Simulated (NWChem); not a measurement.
|  | SMILES | formula | geometry optimised at |
|---|---|---|---|
| A | C[SiH](F)F | CH4F2Si | PBE0/def2-SVP |
| B | [Br][Au]<-[OH2] | AuH2OBr | PBE0/def2-SVP |
| C | [CH3][SnH]([F])[F] | CH4F2Sn | PBE0/def2-SVP |
| D | [OH2]->[AuH] | AuH3O | PBE0/def2-SVP |

### Question
Rank by vertical ionisation energy (ΔSCF), lowest first, as NWChem gives it at PBE/def2-SVP; def2 core potentials past Kr.

### Answer
B (8.91 eV), D (9.29 eV), C (10.72 eV), A (11.28 eV)
